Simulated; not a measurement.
Ionisation ladder of bismuth, from Bi I to Bi IX. Each ion is in the ground configuration listed by NIST, and IE = E(next ion) - E(this ion). Calculated with a radial shooting solver on a logarithmic mesh with Libxc functionals: Dirac Kohn-Sham, LDA (Slater exchange, Perdew-Wang correlation), spin-unpolarised, spherical densities, finite nucleus; open shells are shared between the two j in proportion to 2j + 1; Fermi nuclear charge, rms radius 5.5211 fm.

| species | configuration | IE, Delta-SCF (eV) | -e(HOMO) (eV) | HOMO | <r> HOMO (bohr) | IE, NIST (eV) | kind | error (eV) |
|---|---|---|---|---|---|---|---|---|
| Bi I | [Hg] 6p3 | 8.301 | 4.256 | 6p3/2 | 3.18 | 7.286 | exp. | +1.016 |
| Bi II | [Hg] 6p2 | 15.742 | 11.087 | 6p3/2 | 2.88 | 16.703 | exp. | -0.961 |
| Bi III | [Hg] 6p1 | 23.932 | 18.811 | 6p3/2 | 2.68 | 25.571 | exp. | -1.638 |
| Bi IV | [Hg] | 45.876 | 40.428 | 6s1/2 | 2.01 | 45.4 | exp. | +0.506 |
| Bi V | [Xe] 4f14 5d10 6s1 | 57.012 | 51.390 | 6s1/2 | 1.95 | 54.86 | exp. | +2.156 |
| Bi VI | [Xe] 4f14 5d10 | 89.580 | 79.586 | 5d5/2 | 1.21 | 88 | semi-emp. | +1.180 |
| Bi VII | [Xe] 4f14 5d9 | 107.51 | 97.070 | 5d5/2 | 1.18 | 103 | theory | +4.5 |
| Bi VIII | [Xe] 4f14 5d8 | 126.13 | 115.28 | 5d5/2 | 1.15 | 122 | theory | +4.1 |
| Bi IX | [Xe] 4f14 5d7 | 145.40 | 134.16 | 5d5/2 | 1.13 | 143 | theory | +2.4 |

Reference values: NIST Atomic Spectra Database (exp. = measured, semi-emp. = semi-empirical, theory = theoretical value adopted there). Errors are taken from the NIST values before rounding. The ionisation energy per charge of the ion left behind rises most, in proportion, at Bi IV ([Hg]), from 7.977 to 11.469 eV. Against the entries that are not theoretical the mean signed error is +1.4 % and the largest +13.9 %. Spin polarisation and multiplet splitting are left out, so open shells lie too high by an amount that depends on their filling. Sharing an open shell by 2j + 1 raises it above the true ground level by a part of the spin-orbit splitting, which enters the differences from NIST.

Beside tabulated values, note that spin-unpolarised runs miss the spin-polarisation part of the exchange energy of open shells.

Time and hardware: 10 timed runs behind this took 0.16 to 3.8 s of wall time each (median 0.17 s), on one thread (processor not recorded).
